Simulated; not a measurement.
Reactions of CH9AlBNSi (`C[SiH2]B[NH][AlH2]`).

Computed with an electronic-structure code on PBE0-D4/def2-TZVP structures; ΔE is electronic, products minus reactants. CCSD(T)/CBS is the MP2 limit (def2-TZVPP, def2-QZVPP) plus CCSD(T) − MP2 in def2-TZVPP, frozen cores. This one scheme is used for every species. DFT in def2-TZVPP. B3LYP here is the variant with VWN-RPA as its local correlation; programs differ in this. Each species was taken in one conformer, which may not be the lowest. Close contacts that the SMILES don't draw, and that count in the energies: S···Al 2.54 Å in `[AlH2][O]CS`.

| reaction | B3LYP-D4 (kJ/mol) | HF/CBS(def2) (kJ/mol) | MP2/CBS(def2) (kJ/mol) | ωB97M-V (kJ/mol) | CCSD(T)/CBS(def2) (kJ/mol) |
| --- | --- | --- | --- | --- | --- |
| `C[SiH2]B[NH][AlH2]` + `N[SiH](O)O` → `C[SiH2]N[SiH](O)O` + `B[NH][AlH2]` | -89 | -112 | -98 | -93 | -90 |
| `C[SiH2]B[NH][AlH2]` + `OCS` → `[AlH2][O]CS` + `C[SiH2]BN` | -95 | -84 | -95 | -96 | -93 |
| `C[SiH2]B[NH][AlH2]` + `[NH2][AlH2]` → `[AlH2][NH][AlH2]` + `C[SiH2]BN` | -26 | -29 | -27 | -28 | -27 |
| `C[SiH2]B[NH][AlH2]` + ethanol → `CCO[SiH2]C` + `B[NH][AlH2]` | -126 | -153 | -134 | -129 | -126 |
| `C[SiH2]B[NH][AlH2]` + `OC=S` → `[AlH2][O]C=S` + `C[SiH2]BN` | -69 | -81 | -68 | -67 | -67 |
| `C[SiH2]B[NH][AlH2]` + `CC(=N)O` → `C/C(O)=[N]\[AlH2]` + `C[SiH2]BN` | -26 | -22 | -21 | -21 | -18 |
| `C[SiH2]B[NH][AlH2]` + `OBO` → `C[SiH2]B(O)O` + `B[NH][AlH2]` | 5 | 2 | 3 | 2 | 4 |
| `C[SiH2]B[NH][AlH2]` + `C=N` → `C=N[SiH2]C` + `B[NH][AlH2]` | -72 | -94 | -80 | -74 | -70 |
| `C[SiH2]B[NH][AlH2]` + `O=CN[SiH3]` → `O=C[N]([AlH2])[SiH3]` + `C[SiH2]BN` | -19 | -15 | -23 | -21 | -22 |
| `C[SiH2]B[NH][AlH2]` + `SS` → `C[SiH2]SS` + `B[NH][AlH2]` | -94 | -102 | -108 | -97 | -96 |

Largest T1 diagnostic: 0.018, for `[AlH2][O]C=S`.

Wall times of runs on species here (4 to 15 atoms): PBE0-D4/def2-TZVPP single point (23 runs), 0.65 to 13 s each on 2 to 4 threads, plus one NVIDIA H100 GPU for 2 of the runs; PBE0-D4/def2-TZVP vibrational analysis (16 runs), 11 s to 3.9 min each on 2 to 4 threads. They ran on various AMD EPYC, Arm Neoverse and Intel Xeon processors (where recorded). Some hosts and some GPUs were shared, so the times are rough. The program was a development build.
